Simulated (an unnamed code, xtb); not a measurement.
**Relative energy of two structures of CH2CuLiOSi**

We compare a, a singlet given by its coordinates, with b, a singlet given by its coordinates. Both are isolated molecules in the gas phase, relaxed with B3LYP-D3(BJ)/def2-SVP.

a (Å):

```xyz
7

C    -0.1431   -1.9479   -0.2736
Cu   -1.9709   -2.0490    0.1129
Li    0.1780   -3.9051    0.6338
O     0.6651   -3.0383    2.1582
Si    0.6068   -1.6931    1.3094
H    -0.0241   -1.2334   -1.1026
H     1.4457   -0.5457    1.7766
```

Close contacts (Å): C1–Cu2 1.87, C1–Li3 2.18, C1–Si5 1.77, Cu2–Li3 2.89, Li3–O4 1.82, Li3–Si5 2.35, O4–Si5 1.59, C1–H6 1.10, Si5–H7 1.50.

b (Å):

```yaml
atoms:
  - { symbol: C, position_ang: [2.1132, -1.7726, 0.7266] }
  - { symbol: Cu, position_ang: [1.2816, -2.3750, -0.9662] }
  - { symbol: Li, position_ang: [-1.9964, -2.5394, 0.9890] }
  - { symbol: O, position_ang: [-0.6182, -1.9411, 0.2156] }
  - { symbol: Si, position_ang: [0.4704, -2.2179, 1.4556] }
  - { symbol: H, position_ang: [2.2519, -0.6932, 0.5170] }
  - { symbol: H, position_ang: [3.0236, -2.1937, 1.1782] }
```

Close contacts (Å): C1–Cu2 1.98, C1–Si5 1.85, Cu2–O4 2.28, Cu2–Si5 2.56, Li3–O4 1.69, Li3–Si5 2.53, O4–Si5 1.67, C1–H6 1.11, C1–H7 1.10.

Estimate E(b) − E(a) at the level CCSD(T)/def2-SVP + ΔMP2/def2-TZVPP.

Calculated at CCSD(T)/def2-SVP + ΔMP2/def2-TZVPP: E(b) − E(a) = −0.096 eV, so structure b lies lower.

How the difference moves with the method:

| level | geometry | E(b) − E(a) (eV) | departure from the last row (eV) | job, with rough time for the two |
| --- | --- | --- | --- | --- |
| B3LYP-D3(BJ)/def2-SVP | B3LYP-D3(BJ)/def2-SVP | −0.259 | −0.163 | optimisation, 5.4 min |
| HF/def2-SVP | B3LYP-D3(BJ)/def2-SVP | −0.521 | −0.425 | part of the CCSD(T) run |
| MP2/def2-SVP | B3LYP-D3(BJ)/def2-SVP | −0.266 | −0.170 | part of the CCSD(T) run |
| CCSD(T)/def2-SVP | B3LYP-D3(BJ)/def2-SVP | −0.385 | −0.289 | single point |
| CCSD(T)/def2-SVP + ΔMP2/def2-TZVPP | B3LYP-D3(BJ)/def2-SVP | −0.096 |  | single point, 2.6 min |

None of the levels shown reverses the order. The largest departure from CCSD(T)/def2-SVP + ΔMP2/def2-TZVPP is that of HF/def2-SVP, 0.425 eV. Levels run at GFN2-xTB geometries aren't shown. The last row adds to CCSD(T) the change of the MP2 difference between the two basis sets, here +0.289 eV, a large step that makes the value less sure.

With harmonic frequencies from B3LYP-D3(BJ)/def2-SVP (ideal gas, rigid rotor, one conformer each, 298.15 K, 1 atm): the zero-point term adds +0.036 eV; ΔH is −0.043 and ΔG −0.079 eV.

The T1 diagnostic of structures a and b is large, so the coupled-cluster value is less sure. The correlated steps freeze 12 core orbitals; the last core shell of Cu and Li is correlated, in a basis made for valence electrons. Codes used: unnamed code; the last row on 1 thread of Intel(R) Xeon(R) Processor @ 2.50GHz (Skylake/Cascade Lake) on a shared host.

Cost: 14 timed runs behind this (inputs of 7 atoms), on one thread of Intel Xeon at 2.5 GHz (Skylake/Cascade Lake). The machines were shared, so the times are rough. The unnamed code was a development build.
